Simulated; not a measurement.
Other settings, tried on PTCDA (C₂₄H₈O₆).

```yaml
crystal:
  periodic: [false, false, false]
  atoms:
    - {symbol: O, position_ang: [-5.622818, -1.790868, 1.798330]}
    - {symbol: C, position_ang: [-4.988845, -1.147670, 0.993807]}
    - {symbol: O, position_ang: [-5.683258, -0.472407, -0.006259]}
    - {symbol: C, position_ang: [-5.107632, 0.307926, -1.005290]}
    - {symbol: O, position_ang: [-5.837314, 0.837496, -1.811520]}
    - {symbol: C, position_ang: [-3.630533, 0.424543, -0.995403]}
    - {symbol: C, position_ang: [-2.994396, 1.193135, -1.971403]}
    - {symbol: C, position_ang: [-1.596887, 1.313837, -1.976459]}
    - {symbol: C, position_ang: [-0.791641, 0.676213, -1.014313]}
    - {symbol: C, position_ang: [0.671377, 0.797449, -1.012974]}
    - {symbol: C, position_ang: [1.362482, 1.558440, -1.974210]}
    - {symbol: C, position_ang: [2.760731, 1.670057, -1.966129]}
    - {symbol: C, position_ang: [3.512812, 1.017920, -0.987826]}
    - {symbol: C, position_ang: [2.857841, 0.237860, 0.003373]}
    - {symbol: C, position_ang: [3.630430, -0.423289, 0.996320]}
    - {symbol: C, position_ang: [2.994224, -1.191031, 1.972947]}
    - {symbol: C, position_ang: [1.596765, -1.312353, 1.977557]}
    - {symbol: C, position_ang: [0.791628, -0.676057, 1.014441]}
    - {symbol: C, position_ang: [-0.671306, -0.798294, 1.012367]}
    - {symbol: C, position_ang: [-1.362300, -1.560685, 1.972576]}
    - {symbol: C, position_ang: [-2.760546, -1.672375, 1.964435]}
    - {symbol: C, position_ang: [-3.512739, -1.018860, 0.987139]}
    - {symbol: C, position_ang: [-2.857848, -0.237794, -0.003322]}
    - {symbol: C, position_ang: [-1.427262, -0.118840, -0.001712]}
    - {symbol: C, position_ang: [1.427278, 0.118645, 0.001581]}
    - {symbol: C, position_ang: [5.107510, -0.306411, 1.006388]}
    - {symbol: O, position_ang: [5.837137, -0.835269, 1.813134]}
    - {symbol: O, position_ang: [5.683193, 0.473254, 0.006868]}
    - {symbol: C, position_ang: [4.988886, 1.147092, -0.994235]}
    - {symbol: O, position_ang: [5.622919, 1.789495, -1.799348]}
    - {symbol: H, position_ang: [-3.612479, 1.696628, -2.729009]}
    - {symbol: H, position_ang: [-1.133404, 1.927047, -2.760233]}
    - {symbol: H, position_ang: [0.805890, 2.086101, -2.759656]}
    - {symbol: H, position_ang: [3.288921, 2.268068, -2.723029]}
    - {symbol: H, position_ang: [3.612215, -1.693409, 2.731369]}
    - {symbol: H, position_ang: [1.133224, -1.924803, 2.761891]}
    - {symbol: H, position_ang: [-0.805625, -2.089426, 2.757239]}
    - {symbol: H, position_ang: [-3.288657, -2.271386, 2.720598]}
basis:
  gaussian: {orbitals: cc-pVDZ, fitting: {mean_field: def2-universal-jkfit}, point_charges: [{charge: 0.50, position_ang: [10.332, -0.765, 0.715]}]}
hamiltonian: {xc: {name: PBE0-DH}}
scf: {lower_state_search: off}
output: {forces: true}
```

```sh
$ dft run in.yaml --threads 2 --pin off --events-out ev --progress --plain --max-ram 32768MiB --backend cuda --devices 0, --max-vram 18GiB
```

Shortened log:

```
Functional definition: PBE0-DH
2406 factors; integrals over basis functions are off by at most 1.8e-1 eV
mean field evaluation 1: about -37227.4984 eV, gradient 8.7e1 eV
mean field evaluation 2: about -37227.4947 eV, gradient 8.7e1 eV
mean field evaluation 4: about -37241.8928 eV, gradient 2.0e1 eV
mean field evaluation 8: about -37242.7644 eV, gradient 3.5e-1 eV
mean field evaluation 16: about -37242.7648 eV, gradient 2.9e-4 eV
mean field -37242.76477654 eV, -1368.6463614851 hartree, gradient 4.3e-6 eV, S^2 0.000000; 0 other end points of the search recorded, 0 dependent functions left out; unrestricted orbitals would lower it
30 core orbitals not correlated: weight in the atoms' cores, before any rotation towards them, 1.000 or more for the frozen orbitals, at most 0.000 for the correlated occupied ones
reference -37242.76480265 eV, -1368.6463624446 hartree; 70, 70 occupied and 360, 360 virtual orbitals, 2406 factors
second order -141.73325724 eV of doubles, -0.00000000 eV of singles
Total energy: -37260.48145980 eV, -1369.2974375863 hartree
Atom 0 at    -5.622818    -1.790868     1.798330 Å, force     0.824559     0.822707    -1.028383 eV/Å
Atom 1 at    -4.988845    -1.147670     0.993807 Å, force    -0.719368    -0.266034     0.282326 eV/Å
Atom 2 at    -5.683258    -0.472407    -0.006259 Å, force     0.545011     0.041377     0.004345 eV/Å
Atom 3 at    -5.107632     0.307926    -1.005290 Å, force    -0.748182     0.150481    -0.290800 eV/Å
Atom 4 at    -5.837314     0.837496    -1.811520 Å, force     0.946982    -0.677973     1.033481 eV/Å
Atom 5 at    -3.630533     0.424543    -0.995403 Å, force     0.377657     0.175975    -0.197466 eV/Å
Atom 6 at    -2.994396     1.193135    -1.971403 Å, force    -0.287785    -0.227264     0.277240 eV/Å
Atom 7 at    -1.596887     1.313837    -1.976459 Å, force     0.265124    -0.149220     0.233641 eV/Å
Atom 8 at    -0.791641     0.676213    -1.014313 Å, force    -0.507091     0.061427    -0.142220 eV/Å
Atom 9 at     0.671377     0.797449    -1.012974 Å, force     0.450914     0.147499    -0.148988 eV/Å
Atom 10 at     1.362482     1.558440    -1.974210 Å, force    -0.177884    -0.158194     0.195195 eV/Å
Atom 11 at     2.760731     1.670057    -1.966129 Å, force     0.247981    -0.167822     0.257249 eV/Å
Atom 12 at     3.512812     1.017920    -0.987826 Å, force    -0.238325     0.086262    -0.142279 eV/Å
Atom 13 at     2.857841     0.237860     0.003373 Å, force     0.016956     0.009421    -0.013028 eV/Å
Atom 14 at     3.630430    -0.423289     0.996320 Å, force    -0.191302    -0.132162     0.163747 eV/Å
Atom 15 at     2.994224    -1.191031     1.972947 Å, force     0.206646     0.203980    -0.257394 eV/Å
Atom 16 at     1.596765    -1.312353     1.977557 Å, force    -0.191726     0.118272    -0.184731 eV/Å
Atom 17 at     0.791628    -0.676057     1.014441 Å, force     0.468776    -0.065812     0.144472 eV/Å
Atom 18 at    -0.671306    -0.798294     1.012367 Å, force    -0.492356    -0.144807     0.140413 eV/Å
Atom 19 at    -1.362300    -1.560685     1.972576 Å, force     0.236368     0.190464    -0.232957 eV/Å
Atom 20 at    -2.760546    -1.672375     1.964435 Å, force    -0.319997     0.175626    -0.276248 eV/Å
Atom 21 at    -3.512739    -1.018860     0.987139 Å, force     0.405525    -0.111718     0.197858 eV/Å
Atom 22 at    -2.857848    -0.237794    -0.003322 Å, force     0.019432     0.002164     0.000051 eV/Å
Atom 23 at    -1.427262    -0.118840    -0.001712 Å, force    -0.080694    -0.006358    -0.001042 eV/Å
Atom 24 at     1.427278     0.118645     0.001581 Å, force     0.127938     0.010026     0.001444 eV/Å
Atom 25 at     5.107510    -0.306411     1.006388 Å, force     0.225918    -0.089774     0.176965 eV/Å
Atom 26 at     5.837137    -0.835269     1.813134 Å, force    -0.608098     0.585424    -0.914135 eV/Å
Atom 27 at     5.683193     0.473254     0.006868 Å, force    -0.352912    -0.122046     0.096838 eV/Å
Atom 28 at     4.988886     1.147092    -0.994235 Å, force     0.283906     0.324257    -0.391780 eV/Å
Atom 29 at     5.622919     1.789495    -1.799348 Å, force    -0.633936    -0.804841     1.008331 eV/Å
Atom 30 at    -3.612479     1.696628    -2.729009 Å, force     0.251620    -0.193688     0.293268 eV/Å
Atom 31 at    -1.133404     1.927047    -2.760233 Å, force    -0.197269    -0.235352     0.299231 eV/Å
Atom 32 at     0.805890     2.086101    -2.759656 Å, force     0.232857    -0.203874     0.306295 eV/Å
Atom 33 at     3.288921     2.268068    -2.723029 Å, force    -0.227766    -0.228235     0.287643 eV/Å
Atom 34 at     3.612215    -1.693409     2.731369 Å, force    -0.267641     0.188716    -0.285648 eV/Å
Atom 35 at     1.133224    -1.924803     2.761891 Å, force     0.194952     0.240642    -0.305594 eV/Å
Atom 36 at    -0.805625    -2.089426     2.757239 Å, force    -0.232931     0.200246    -0.298677 eV/Å
Atom 37 at    -3.288657    -2.271386     2.720598 Å, force     0.216356     0.233283    -0.292657 eV/Å
Dipole moment:    -0.460378     0.004519    -0.041572 e Å
Checks for a lower state left out: starts, cluster_reference, orbital_swaps, neighbouring_geometries, increment
```

It took 13 s on 2 threads of AMD EPYC 7R13 on a shared host and a share (18 GiB) of an NVIDIA H100 80GB HBM3, peak host memory 3.7 GiB.

Correlated methods freeze 30 core orbitals. The restricted singlet is unstable: a solution with broken spin symmetry lies lower.
